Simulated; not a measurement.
Ionisation ladder of cerium, from Ce44+ to Ce57+. Each ion is in the ground configuration listed by NIST, and IE = E(next ion) - E(this ion), with E = 0 for the bare nucleus. All-electron calculation, Dirac Kohn-Sham, exchange-only PBE, spin-unpolarised, spherical densities, finite nucleus; open shells fill j = l - 1/2 first; Fermi nuclear charge, rms radius 4.8771 fm. Program: a radial shooting solver on a logarithmic mesh with Libxc functionals.

species  configuration  E (hartree)  IE, Delta-SCF (eV)  -e(HOMO) (eV)   HOMO  <r> HOMO (bohr)  IE, NIST (eV)    kind  error (eV)
Ce44+     [Ne] 3s2 3p2   -7051.5100              3579.5         3531.2  3p1/2            0.237           3570  theory        +9.5
Ce45+     [Ne] 3s2 3p1   -6919.9658              3676.3         3627.9  3p1/2            0.236           3672  theory        +4.3
Ce46+         [Ne] 3s2   -6784.8656              3879.5         3834.3  3s1/2            0.248           3865  theory       +14.5
Ce47+         [Ne] 3s1   -6642.2979              3970.1         3924.6  3s1/2            0.247           3963  theory        +7.1
Ce48+             [Ne]   -6496.3994              9034.3         8907.7  2p3/2           0.0920           9020  theory       +14.3
Ce49+     [He] 2s2 2p5   -6164.3940              9289.0         9161.3  2p3/2           0.0913           9269  theory       +20.0
Ce50+     [He] 2s2 2p4   -5823.0299              9545.5         9417.0  2p3/2           0.0906           9545  theory        +0.5
Ce51+     [He] 2s2 2p3   -5472.2383              9803.6         9674.3  2p3/2           0.0899           9803  theory        +0.6
Ce52+     [He] 2s2 2p2   -5111.9629             10570.2        10431.6  2p1/2           0.0836          10542  theory       +28.2
Ce53+     [He] 2s2 2p1   -4723.5141             10847.7        10708.9  2p1/2           0.0830          10840  theory        +7.7
Ce54+         [He] 2s2   -4324.8680             11247.5        11135.7  2s1/2           0.0992          11210  theory       +37.5
Ce55+         [He] 2s1   -3911.5285             11465.7        11358.3  2s1/2           0.0988        11459.9  theory        +5.8
Ce56+             [He]   -3490.1722               47046          46575  1s1/2           0.0244        46840.3  theory      +205.8
Ce57+              1s1   -1761.2587               47926          47510  1s1/2           0.0243        47965.9  theory       -39.6

Reference values: NIST Atomic Spectra Database (exp. = measured, semi-emp. = semi-empirical, theory = theoretical value adopted there). The ionisation energy per charge of the ion left behind rises most, in proportion, at Ce56+ ([He]), from 204.74 to 825.37 eV. Spin polarisation and multiplet splitting are left out, so open shells lie too high by an amount that depends on their filling.

Beside tabulated values, note that spin-unpolarised runs miss the spin-polarisation part of the exchange energy of open shells.

Timing: 14 timed runs behind this took 0.01 to 0.05 s of wall time each (median 0.03 s), on one thread (processor not recorded).
